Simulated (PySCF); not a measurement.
PySCF input file for C8H2F4N2O, SMILES c1(c(-c2nnco2)c(c(F)cc1F)F)F, M06-2X/def2-SVP. The structure is a stationary point at B3LYP-D3(BJ)/def2-SVP. This is a generated structure with no PubChem entry under its InChIKey; it may be hypothetical. One conformer was computed; it need not be the lowest.

```python
import numpy as np
from pyscf import gto, scf, dft, lo
from pyscf.data import radii
from pyscf.prop.polarizability import rks as pol

mol = gto.M(
    atom='''
    F    -2.65432396   -2.24285422    0.75212523
    C    -1.99188372   -1.14899839    0.38301494
    C    -2.68682003    0.00178846    0.02746623
    C    -1.96880678    1.13232007   -0.34651178
    F    -2.60646670    2.24695704   -0.69863303
    C    -0.57364041    1.11711442   -0.36872620
    F     0.06863320    2.21530110   -0.75563711
    C     0.14046866   -0.04038068   -0.00831193
    C     1.60062301   -0.07627381   -0.03176273
    N     2.38393507   -1.09873795   -0.21060778
    N     3.67988271   -0.62142412   -0.13780280
    C     3.58731424    0.64899985    0.07774154
    O     2.30648040    1.07295910    0.15851683
    C    -0.59554288   -1.17964601    0.36959623
    F     0.01722560   -2.29391432    0.73771765
    H    -3.77691041    0.01695243    0.04133501
    H     4.38245685    1.38155918    0.19421208
    ''',
    basis='def2-SVP',
    charge=0,
    spin=0,
    max_memory=1600,
    verbose=4,
)
mf = dft.RKS(mol, xc='m06-2x').density_fit(auxbasis='def2-universal-jkfit')
mf.grids.level = 4
mf.conv_tol = 1e-10
mf.max_cycle = 100
mf.kernel()
mf.analyze()

# [left out here: the lines that compute and print the populations, bond orders, multipoles, ESP charges and polarizability]
```

Output:

```
PySCF version 2.14.0

[INPUT] verbose = 4
[INPUT] num. atoms = 17
[INPUT] num. electrons = 108
[INPUT] charge = 0
[INPUT] spin (= nelec alpha-beta = 2S) = 0
[INPUT] symmetry False subgroup None
[INPUT] Mole.unit = angstrom
[INPUT] Symbol           X                Y                Z      unit          X                Y                Z       unit  Magmom
[INPUT]  1 F     -2.654323960000  -2.242854220000   0.752125230000 AA   -5.015945330271  -4.238380213125   1.421310696076 Bohr   0.0
[INPUT]  2 C     -1.991883720000  -1.148998390000   0.383014940000 AA   -3.764114702780  -2.171292274666   0.723793338217 Bohr   0.0
[INPUT]  3 C     -2.686820030000   0.001788460000   0.027466230000 AA   -5.077354002696   0.003379699585   0.051903652374 Bohr   0.0
[INPUT]  4 C     -1.968806780000   1.132320070000  -0.346511780000 AA   -3.720505606387   2.139774817648  -0.654812363136 Bohr   0.0
[INPUT]  5 F     -2.606466700000   2.246957040000  -0.698633030000 AA   -4.925508215799   4.246133419263  -1.320225088275 Bohr   0.0
[INPUT]  6 C     -0.573640410000   1.117114420000  -0.368726200000 AA   -1.084023268883   2.111040303602  -0.696791532952 Bohr   0.0
[INPUT]  7 F      0.068633200000   2.215301100000  -0.755637110000 AA    0.129697951052   4.186312362448  -1.427947187458 Bohr   0.0
[INPUT]  8 C      0.140468660000  -0.040380680000  -0.008311930000 AA    0.265447296485  -0.076308425924  -0.015707271267 Bohr   0.0
[INPUT]  9 C      1.600623010000  -0.076273810000  -0.031762730000 AA    3.024739117577  -0.144136611377  -0.060022860669 Bohr   0.0
[INPUT] 10 N      2.383935070000  -1.098737950000  -0.210607780000 AA    4.504984381046  -2.076313808166  -0.397991023903 Bohr   0.0
[INPUT] 11 N      3.679882710000  -0.621424120000  -0.137802800000 AA    6.953970492422  -1.174321393999  -0.260409551198 Bohr   0.0
[INPUT] 12 C      3.587314240000   0.648999850000   0.077741540000 AA    6.779041436352   1.226431971384   0.146910219102 Bohr   0.0
[...]
MO #216 energy= 3.76092275356827   occ= 0
MO #217 energy= 3.824559741235     occ= 0
MO #218 energy= 3.85300190690178   occ= 0
MO #219 energy= 3.91781612321612   occ= 0
MO #220 energy= 4.0270269759292    occ= 0
 ** Mulliken pop on meta-lowdin orthogonal AOs  **
 ** Mulliken pop  **
pop of  0 F 1s            1.99997
pop of  0 F 2s            1.81255
pop of  0 F 3s            0.00425
pop of  0 F 2px           1.85189
pop of  0 F 2py           1.66810
pop of  0 F 2pz           1.89297
pop of  0 F 3px           0.00258
pop of  0 F 3py           0.00150
pop of  0 F 3pz           0.00127
pop of  0 F 3dxy          0.00180
pop of  0 F 3dyz          0.00107
pop of  0 F 3dz^2         0.00071
pop of  0 F 3dxz          0.00044
pop of  0 F 3dx2-y2       0.00117
pop of  1 C 1s            1.99991
pop of  1 C 2s            0.89583
pop of  1 C 3s            0.00852
pop of  1 C 2px           0.95568
pop of  1 C 2py           0.82891
pop of  1 C 2pz           1.01557
pop of  1 C 3px           0.01197
pop of  1 C 3py           0.01207
pop of  1 C 3pz           0.00211
pop of  1 C 3dxy          0.00237
pop of  1 C 3dyz          0.00232
pop of  1 C 3dz^2         0.00177
pop of  1 C 3dxz          0.00143
pop of  1 C 3dx2-y2       0.00324
pop of  2 C 1s            1.99992
pop of  2 C 2s            0.96408
pop of  2 C 3s            0.00533
pop of  2 C 2px           1.11128
pop of  2 C 2py           1.01508
pop of  2 C 2pz           1.03500
pop of  2 C 3px           0.00597
pop of  2 C 3py           0.00960
pop of  2 C 3pz           0.00282
pop of  2 C 3dxy          0.00154
pop of  2 C 3dyz          0.00088
pop of  2 C 3dz^2         0.00119
pop of  2 C 3dxz          0.00072
pop of  2 C 3dx2-y2       0.00068
pop of  3 C 1s            1.99991
pop of  3 C 2s            0.89498
pop of  3 C 3s            0.00851
pop of  3 C 2px           0.96103
pop of  3 C 2py           0.82135
pop of  3 C 2pz           1.01961
pop of  3 C 3px           0.01198
pop of  3 C 3py           0.01208
pop of  3 C 3pz           0.00211
pop of  3 C 3dxy          0.00240
pop of  3 C 3dyz          0.00237
pop of  3 C 3dz^2         0.00174
pop of  3 C 3dxz          0.00140
pop of  3 C 3dx2-y2       0.00321
pop of  4 F 1s            1.99997
pop of  4 F 2s            1.81273
pop of  4 F 3s            0.00425
pop of  4 F 2px           1.85989
pop of  4 F 2py           1.65737
pop of  4 F 2pz           1.89665
pop of  4 F 3px           0.00260
pop of  4 F 3py           0.00144
pop of  4 F 3pz           0.00128
pop of  4 F 3dxy          0.00176
pop of  4 F 3dyz          0.00107
pop of  4 F 3dz^2         0.00071
pop of  4 F 3dxz          0.00040
pop of  4 F 3dx2-y2       0.00122
pop of  5 C 1s            1.99991
pop of  5 C 2s            0.89947
pop of  5 C 3s            0.00863
pop of  5 C 2px           0.96320
pop of  5 C 2py           0.82097
pop of  5 C 2pz           1.01370
pop of  5 C 3px           0.01125
pop of  5 C 3py           0.01241
pop of  5 C 3pz           0.00249
pop of  5 C 3dxy          0.00234
pop of  5 C 3dyz          0.00237
pop of  5 C 3dz^2         0.00183
pop of  5 C 3dxz          0.00146
pop of  5 C 3dx2-y2       0.00311
pop of  6 F 1s            1.99997
pop of  6 F 2s            1.81236
pop of  6 F 3s            0.00435
pop of  6 F 2px           1.85879
pop of  6 F 2py           1.66147
pop of  6 F 2pz           1.88674
pop of  6 F 3px           0.00265
pop of  6 F 3py           0.00147
pop of  6 F 3pz           0.00131
pop of  6 F 3dxy          0.00177
pop of  6 F 3dyz          0.00114
pop of  6 F 3dz^2         0.00071
pop of  6 F 3dxz          0.00044
pop of  6 F 3dx2-y2       0.00123
pop of  7 C 1s            1.99991
pop of  7 C 2s            0.92227
pop of  7 C 3s            0.00626
pop of  7 C 2px           1.01573
pop of  7 C 2py           1.03575
pop of  7 C 2pz           1.07314
pop of  7 C 3px           0.00485
pop of  7 C 3py           0.00678
pop of  7 C 3pz           0.00303
pop of  7 C 3dxy          0.00092
pop of  7 C 3dyz          0.00098
pop of  7 C 3dz^2         0.00130
pop of  7 C 3dxz          0.00079
pop of  7 C 3dx2-y2       0.00074
pop of  8 C 1s            1.99991
pop of  8 C 2s            0.90203
pop of  8 C 3s            0.01032
pop of  8 C 2px           0.96139
pop of  8 C 2py           0.80859
pop of  8 C 2pz           1.01438
pop of  8 C 3px           0.00550
pop of  8 C 3py           0.01687
pop of  8 C 3pz           0.00331
pop of  8 C 3dxy          0.00293
pop of  8 C 3dyz          0.00256
pop of  8 C 3dz^2         0.00175
pop of  8 C 3dxz          0.00172
pop of  8 C 3dx2-y2       0.00344
pop of  9 N 1s            1.99994
pop of  9 N 2s            1.44614
pop of  9 N 3s            0.00985
pop of  9 N 2px           0.99874
pop of  9 N 2py           1.53783
pop of  9 N 2pz           1.16273
pop of  9 N 3px           0.00913
pop of  9 N 3py           0.00377
pop of  9 N 3pz           0.00178
pop of  9 N 3dxy          0.00403
pop of  9 N 3dyz          0.00295
pop of  9 N 3dz^2         0.00240
pop of  9 N 3dxz          0.00088
pop of  9 N 3dx2-y2       0.00267
pop of  10 N 1s           1.99994
pop of  10 N 2s           1.44176
pop of  10 N 3s           0.00936
pop of  10 N 2px          1.29466
pop of  10 N 2py          1.25320
pop of  10 N 2pz          1.15329
pop of  10 N 3px          0.00597
pop of  10 N 3py          0.00694
pop of  10 N 3pz          0.00132
pop of  10 N 3dxy         0.00251
pop of  10 N 3dyz         0.00192
pop of  10 N 3dz^2        0.00242
pop of  10 N 3dxz         0.00189
pop of  10 N 3dx2-y2      0.00431
pop of  11 C 1s           1.99992
pop of  11 C 2s           0.95210
pop of  11 C 3s           0.00851
pop of  11 C 2px          0.84857
pop of  11 C 2py          0.97701
pop of  11 C 2pz          0.99347
pop of  11 C 3px          0.01339
pop of  11 C 3py          0.01637
pop of  11 C 3pz          0.00207
pop of  11 C 3dxy         0.00368
pop of  11 C 3dyz         0.00217
pop of  11 C 3dz^2        0.00163
pop of  11 C 3dxz         0.00176
pop of  11 C 3dx2-y2      0.00325
pop of  12 O 1s           1.99995
pop of  12 O 2s           1.58368
pop of  12 O 3s           0.00372
pop of  12 O 2px          1.33952
pop of  12 O 2py          1.63720
pop of  12 O 2pz          1.67114
pop of  12 O 3px          0.00629
pop of  12 O 3py          0.00244
pop of  12 O 3pz          0.00143
pop of  12 O 3dxy         0.00239
pop of  12 O 3dyz         0.00175
pop of  12 O 3dz^2        0.00189
pop of  12 O 3dxz         0.00064
pop of  12 O 3dx2-y2      0.00199
pop of  13 C 1s           1.99991
pop of  13 C 2s           0.89726
pop of  13 C 3s           0.00880
pop of  13 C 2px          0.96688
pop of  13 C 2py          0.81513
pop of  13 C 2pz          1.00615
pop of  13 C 3px          0.01154
pop of  13 C 3py          0.01275
pop of  13 C 3pz          0.00244
pop of  13 C 3dxy         0.00239
pop of  13 C 3dyz         0.00251
pop of  13 C 3dz^2        0.00179
pop of  13 C 3dxz         0.00142
pop of  13 C 3dx2-y2      0.00317
pop of  14 F 1s           1.99997
pop of  14 F 2s           1.81007
pop of  14 F 3s           0.00438
pop of  14 F 2px          1.86511
pop of  14 F 2py          1.64664
pop of  14 F 2pz          1.88504
pop of  14 F 3px          0.00283
pop of  14 F 3py          0.00153
pop of  14 F 3pz          0.00139
pop of  14 F 3dxy         0.00182
pop of  14 F 3dyz         0.00119
pop of  14 F 3dz^2        0.00074
pop of  14 F 3dxz         0.00042
pop of  14 F 3dx2-y2      0.00136
pop of  15 H 1s           0.83579
pop of  15 H 2s           0.01183
pop of  15 H 2px          0.00142
pop of  15 H 2py          0.00021
pop of  15 H 2pz          0.00018
pop of  16 H 1s           0.83484
pop of  16 H 2s           0.01380
pop of  16 H 2px          0.00125
pop of  16 H 2py          0.00086
pop of  16 H 2pz          0.00015
 [note: PySCF takes these on meta-Lowdin orbitals]
 ** Mulliken atomic charges  **
charge of    0F =     -0.24026
charge of    1C =      0.25830
charge of    2C =     -0.15408
charge of    3C =      0.25732
charge of    4F =     -0.24134
charge of    5C =      0.25685
charge of    6F =     -0.23439
charge of    7C =     -0.07245
charge of    8C =      0.26528
charge of    9N =     -0.18282
charge of   10N =     -0.17951
charge of   11C =      0.17609
charge of   12O =     -0.25402
charge of   13C =      0.26784
charge of   14F =     -0.22248
charge of   15H =      0.15058
charge of   16H =      0.14910
Dipole moment(X, Y, Z, Debye): -1.42596,  2.69332,  0.53065
Mulliken charges [-0.1958  0.243  -0.1416  0.2478 -0.1972  0.2697 -0.1818 -0.176   0.1494
 -0.1087 -0.123   0.2079 -0.2409  0.2731 -0.1657  0.0629  0.0769] spin [0. 0. 0. 0. 0. 0. 0. 0. 0. 0. 0. 0. 0. 0. 0. 0. 0.]
lowdin charges [-0.0506  0.0618 -0.0547  0.0606 -0.052   0.0725 -0.0431 -0.0972  0.0385
 -0.0747 -0.0809  0.0702 -0.0107  0.0806 -0.0281  0.0658  0.042 ] spin [0. 0. 0. 0. 0. 0. 0. 0. 0. 0. 0. 0. 0. 0. 0. 0. 0.]
meta_lowdin charges [-0.2403  0.2583 -0.1541  0.2573 -0.2413  0.2569 -0.2344 -0.0724  0.2653
 -0.1828 -0.1795  0.1761 -0.254   0.2678 -0.2225  0.1506  0.1491] spin [0. 0. 0. 0. 0. 0. 0. 0. 0. 0. 0. 0. 0. 0. 0. 0. 0.]
IAO charges [-0.243   0.2657 -0.2046  0.2648 -0.2441  0.2665 -0.2371 -0.0946  0.2796
 -0.195  -0.1957  0.1552 -0.2514  0.2784 -0.2255  0.1919  0.1891] spin [0. 0. 0. 0. 0. 0. 0. 0. 0. 0. 0. 0. 0. 0. 0. 0. 0.]
bond order F1-C2: Mayer 1.076, Wiberg (Lowdin) 1.285
bond order C2-C3: Mayer 1.339, Wiberg (Lowdin) 1.425
bond order C3-C4: Mayer 1.336, Wiberg (Lowdin) 1.424
bond order C4-F5: Mayer 1.076, Wiberg (Lowdin) 1.283
bond order C4-C6: Mayer 1.312, Wiberg (Lowdin) 1.386
bond order C6-F7: Mayer 1.141, Wiberg (Lowdin) 1.291
bond order C3-C8: Mayer 0.117, Wiberg (Lowdin) 0.095
bond order C6-C8: Mayer 1.305, Wiberg (Lowdin) 1.354
bond order C8-C9: Mayer 1.014, Wiberg (Lowdin) 1.072
bond order C9-N10: Mayer 1.770, Wiberg (Lowdin) 1.856
bond order C9-N11: Mayer 0.033, Wiberg (Lowdin) 0.127
bond order N10-N11: Mayer 1.141, Wiberg (Lowdin) 1.330
bond order C9-C12: Mayer 0.054, Wiberg (Lowdin) 0.169
bond order N10-C12: Mayer 0.006, Wiberg (Lowdin) 0.125
bond order N11-C12: Mayer 1.750, Wiberg (Lowdin) 1.928
bond order C9-O13: Mayer 1.145, Wiberg (Lowdin) 1.270
bond order N10-O13: Mayer 0.026, Wiberg (Lowdin) 0.133
bond order N11-O13: Mayer 0.042, Wiberg (Lowdin) 0.135
bond order C12-O13: Mayer 1.109, Wiberg (Lowdin) 1.309
bond order C2-C14: Mayer 1.308, Wiberg (Lowdin) 1.382
bond order C8-C14: Mayer 1.319, Wiberg (Lowdin) 1.349
bond order C14-F15: Mayer 1.157, Wiberg (Lowdin) 1.306
bond order C3-H16: Mayer 1.003, Wiberg (Lowdin) 0.915
bond order C12-H17: Mayer 0.983, Wiberg (Lowdin) 0.957
dipole / D [-1.426   2.6933  0.5306] traceless quadrupole (Buckingham) / D A [[  9.7954  16.7637   2.8598]
 [ 16.7637 -12.3297   2.7876]
 [  2.8598   2.7876   2.5343]]
ESP charges [-0.1567  0.2461 -0.4132  0.2176 -0.155   0.4703 -0.1958 -0.9764  1.1475
 -0.3938 -0.3266  0.1987 -0.3412  0.4362 -0.1864  0.2594  0.1693]
Isotropic polarizability 94.7144572645
Polarizability anisotropy 79.7759374799
 [note: both in bohr^3; PySCF takes this anisotropy from the diagonal elements alone, so it depends on the axes; the off-diagonal elements (yz = -9.96) make the full anisotropy slightly larger]
```

The calculation finished and met its thresholds.
